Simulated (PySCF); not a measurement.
# Relativistic effects on the NMR shieldings of SMILES COCC(=O)I, C3H5IO2

Atoms are numbered as in `[CH3:1][O:2][CH2:3][C:4](=[O:5])[I:6]`. Each H is labelled by its parent atom.

Level of theory for the GIAO shieldings: PBE0/pcJ-1 (dyall-v2z on I), isolated molecule, Gaussian nuclear model, structure from PBE0-D3(BJ)/def2-SVP (PySCF 2.14.0).

Equivalent atoms are averaged.

Isotropic shieldings, non-relativistic:
```json
{"atoms": "I6", "σ (ppm)": "3181"}
{"atoms": "O2", "σ (ppm)": "282.7"}
{"atoms": "O5", "σ (ppm)": "-320.7"}
{"atoms": "C1", "σ (ppm)": "125.2"}
{"atoms": "C3", "σ (ppm)": "96.2"}
{"atoms": "C4", "σ (ppm)": "-16.7"}
{"atoms": "H(C1)", "σ (ppm)": "27.96"}
{"atoms": "H(C3)", "σ (ppm)": "27.15"}
```

Q: How do these values change with scalar relativity and with spin–orbit coupling?

A: 
```json
{"atoms": "I6", "place against the nearest atom past Zn": "itself", "scalar change": "-159", "spin change": "+1376", "σ, full (ppm)": "4397"}
{"atoms": "O2", "place against the nearest atom past Zn": "3 bonds away", "scalar change": "+0.2", "spin change": "+3.9", "σ, full (ppm)": "286.9"}
{"atoms": "O5", "place against the nearest atom past Zn": "2 bonds away", "scalar change": "+4.4", "spin change": "+5.0", "σ, full (ppm)": "-311.3"}
{"atoms": "C1", "place against the nearest atom past Zn": "4 bonds away", "scalar change": "-0.1", "spin change": "+1.4", "σ, full (ppm)": "126.5"}
{"atoms": "C3", "place against the nearest atom past Zn": "2 bonds away", "scalar change": "+0.5", "spin change": "-2.4", "σ, full (ppm)": "94.3"}
{"atoms": "C4", "place against the nearest atom past Zn": "bonded", "scalar change": "-1.6", "spin change": "+33.1", "σ, full (ppm)": "14.9"}
{"atoms": "H(C1)", "place against the nearest atom past Zn": "5 bonds away", "scalar change": "-0.01", "spin change": "+0.01", "σ, full (ppm)": "27.96"}
{"atoms": "H(C3)", "place against the nearest atom past Zn": "3 bonds away", "scalar change": "-0.01", "spin change": "+0.31", "σ, full (ppm)": "27.45"}
```

Scalar change: spin-free X2C less non-relativistic. Spin change: spin–orbit X2C less spin-free X2C; at a heavy nucleus it also holds the spin-dependent field terms, which shield all compounds of the element alike (a few ppm at F already). Among H and C the largest spin change is at C4 (bonded): shielded by 33.1 ppm, so its chemical shift falls against a spin-free estimate.

Q: How much does spin–orbit coupling lower the total energy, and what happens to the HOMO–LUMO gap?

A: With screened-nuclear spin–orbit coupling the energy falls by 33.6 eV, nearly all of it in the cores of the heavy atoms; the gap goes from 6.26 to 6.02 eV.

Timing: 3 timed runs behind this (PBE0/pcJ-1 I:dyall-v2z NMR shielding; inputs of 11 atoms) took 45 s to 2.6 min of wall time each, on one thread of AMD EPYC 9R14. The hosts were shared with other jobs.
